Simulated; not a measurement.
Start from `CCB(C)O` and change one atom or group to get `COB(C)O`.

PBE0-D4/def2-TZVP geometries, multiplicity 1. Each molecule was computed in one conformer, which needn't be the lowest.

```
                                      property  `CCB(C)O`
         HOMO–LUMO gap (B3LYP/def2-TZVPP) / eV       8.30
             LUMO energy (PBE/def2-TZVPP) / eV      -0.31
             HOMO energy (PBE/def2-TZVPP) / eV      -6.71
size of the dipole moment (PBE/def2-TZVPP) / D       1.44
         LUMO energy (ωB97M-V/def2-TZVPP) / eV       1.99
          HOMO–LUMO gap (PBE0/def2-TZVPP) / eV       8.83
```

Question: What does the change do to each property? (An estimate is asked.)

Answer: Computed: 
```json
{"property": "HOMO–LUMO gap (B3LYP/def2-TZVPP) / eV", "`COB(C)O`": "8.76", "shift": "0.46"}
{"property": "LUMO energy (PBE/def2-TZVPP) / eV", "`COB(C)O`": "0.12", "shift": "0.43"}
{"property": "HOMO energy (PBE/def2-TZVPP) / eV", "`COB(C)O`": "-6.86", "shift": "-0.15"}
{"property": "size of the dipole moment (PBE/def2-TZVPP) / D", "`COB(C)O`": "1.61", "shift": "0.17"}
{"property": "LUMO energy (ωB97M-V/def2-TZVPP) / eV", "`COB(C)O`": "2.19", "shift": "0.20"}
{"property": "HOMO–LUMO gap (PBE0/def2-TZVPP) / eV", "`COB(C)O`": "9.34", "shift": "0.51"}
```

With PBE0 the HOMO falls by 0.31 eV and the LUMO rises by 0.20 eV, so the gap widens by about 0.51 eV. PBE moves the HOMO by -0.15 eV and ωB97M-V by -0.42 eV. The zero-point energy changes by -58.4 kJ/mol with -6 modes. Dipoles are sizes alone; their direction can turn.

B3LYP here is the variant with VWN-RPA as its local correlation; programs differ in this.

Positive LUMOs are unbound, so they and the gaps depend on the basis.

Wall times of runs on species here (12 to 14 atoms): PBE0-D4/def2-TZVPP single point (2 runs), 2.2 to 3 s each; B97M-V/def2-TZVPP single point (2 runs), 8 to 9.5 s each; wB97M-V/def2-TZVPP single point (2 runs), 9 to 12 s each; PBE0-D4/def2-TZVP relaxation (2 runs), 35 to 71 s each; PBE0-D4/def2-TZVP vibrational analysis (2 runs), 2.1 to 3.1 min each. They ran on 4 threads of Arm Neoverse V2 (where recorded). Some hosts were shared, so the times are rough. The program was a development build.
